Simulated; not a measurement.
The numbers below are computed, except where a source is named.
All-electron atom: Th87+ in [He] 2s1.

Level of theory: scalar-relativistic Kohn-Sham, BLYP, spin-polarised, spherical densities, finite nucleus; open shells are filled with parallel spins first (spin-orbit coupling, left out, can overturn this in heavy ions); Fermi nuclear charge, rms radius 5.7848 fm (a radial shooting solver on a logarithmic mesh with Libxc functionals).

Energy parts (eV):
total: -280369.23
kinetic: 366825.49
electron-nucleus: -650174.52
Hartree: 5169.14
exchange-correlation: -2189.33

Orbitals (lengths in bohr, moments of r in powers of bohr; <r^-3> diverges for s and p1/2; r(max) is where P^2 peaks):
1s up: occ. 1; eigenvalue (eV) -122384.5; r(max) 0.008436; <1/r> 118.3; <r> 0.01405
1s down: occ. 1; eigenvalue (eV) -122349.9; r(max) 0.008437; <1/r> 118.3; <r> 0.01405
2s up: occ. 1; eigenvalue (eV) -31045.83; r(max) 0.04871; <1/r> 29.06; <r> 0.05696

The highest occupied level is 2s up at -31046 eV. The spin density at the nucleus is 395012 e/bohr^3 (1s 660, 2s 394353).

Run time: the calculation behind this took 0.05 s of wall time on one thread (processor not recorded).
